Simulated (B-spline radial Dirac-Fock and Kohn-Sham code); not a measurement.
# Compton profile of Fm³⁷⁺

System: Fm³⁷⁺, configuration 1s2 2s2 2p6 3s2 3p6 3d10 4s2 4p6 4d10 4f14 5s2 5p1.

Level of theory: the impulse approximation on relativistic Hartree-Fock (Dirac-Fock) wave functions, averaged over the configuration; a B-spline atomic structure program. pz is in atomic units of momentum; subshell profiles are per electron, for a selection of subshells; open shells are spread over both j values by their weights.

| pz | J total | J 2p1/2 | J 3p1/2 | J 4p3/2 | J 5p3/2 |
| --- | --- | --- | --- | --- | --- |
| 0 | 2.764 | 0.0111 | 0.0297 | 0.0687 | 0.119 |
| 0.3 | 2.758 | 0.0111 | 0.0297 | 0.0687 | 0.119 |
| 0.4 | 2.753 | 0.0111 | 0.0297 | 0.0687 | 0.119 |
| 0.5 | 2.747 | 0.0111 | 0.0297 | 0.0687 | 0.119 |
| 0.6 | 2.739 | 0.0111 | 0.0297 | 0.0687 | 0.119 |
| 0.8 | 2.721 | 0.0111 | 0.0297 | 0.0687 | 0.119 |
| 1 | 2.697 | 0.0111 | 0.0297 | 0.0686 | 0.118 |
| 1.2 | 2.670 | 0.0111 | 0.0297 | 0.0686 | 0.117 |
| 1.4 | 2.640 | 0.0111 | 0.0297 | 0.0684 | 0.115 |
| 1.6 | 2.607 | 0.0111 | 0.0297 | 0.0682 | 0.112 |
| 1.8 | 2.572 | 0.0111 | 0.0297 | 0.0680 | 0.109 |
| 2 | 2.536 | 0.0111 | 0.0297 | 0.0676 | 0.104 |
| 2.5 | 2.443 | 0.0111 | 0.0297 | 0.0662 | 0.0899 |
| 3 | 2.354 | 0.0111 | 0.0297 | 0.0639 | 0.0723 |
| 4 | 2.191 | 0.0111 | 0.0295 | 0.0566 | 0.0386 |
| 5 | 2.038 | 0.0111 | 0.0291 | 0.0463 | 0.0197 |
| 7 | 1.685 | 0.0111 | 0.0277 | 0.0243 | 0.0146 |
| 10 | 1.139 | 0.0110 | 0.0237 | 0.00742 | 0.00664 |
| 15 | 0.6002 | 0.0107 | 0.0140 | 0.00533 | 0.00178 |
| 20 | 0.3480 | 0.0100 | 0.00621 | 0.00280 | 0.00119 |
| 30 | 0.1436 | 0.00788 | 0.00127 | 0.000427 | 0.000155 |
| 40 | 0.07065 | 0.00548 | 0.00106 | 0.000372 | 0.000123 |
| 60 | 0.02372 | 0.00223 | 0.000651 | 0.000150 | 5.19e-05 |
| 100 | 0.005944 | 0.000383 | 0.000119 | 1.34e-05 | 4.63e-06 |

J(0) = 2.764. The 5s1/2 subshell gives the largest part, 12 %.

Mean momentum ⟨p⟩ by subshell (a.u.): 1s1/2 132, 2s1/2 46.8, 2p1/2 60.3, 2p3/2 45.6, 3s1/2 22.9, 3p1/2 27.1, 3p3/2 22.8, 3d3/2 27.3, 3d5/2 26.1, 4s1/2 12.4, 4p1/2 14.0, 4p3/2 12.3, 4d3/2 13.9, 4d5/2 13.4, 4f5/2 15.0, 4f7/2 14.7, 5s1/2 7.43, 5p1/2 8.09, 5p3/2 7.41.

Values without a named source are computed, but for edge energies of neutral atoms, which are taken from tables.
